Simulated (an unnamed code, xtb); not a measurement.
System: FeH, charge 0, multiplicity 6. The spin state was set by rule; other spins were not relaxed. SMILES: [FeH]

Atoms: Fe1, H2. Bonds: Fe1-H2.

Optimised bond lengths (Å) and angles (degrees) at several levels: GFN1-xTB with xtb; SVWN5/def2-TZVP with the unnamed code; r2SCAN/def2-TZVP with the unnamed code; B3LYP-D3(BJ)/def2-TZVP with the unnamed code; MP2/def2-TZVP with the unnamed code.

```tsv
coordinate	GFN1-xTB	SVWN5/def2-TZVP	r2SCAN/def2-TZVP	B3LYP-D3(BJ)/def2-TZVP	MP2/def2-TZVP
Fe1-H2	1.563	___	1.667	1.693	1.686
```

Question: Fill in the missing entries.

Answer: 
- Fe1-H2, SVWN5/def2-TZVP: 1.665
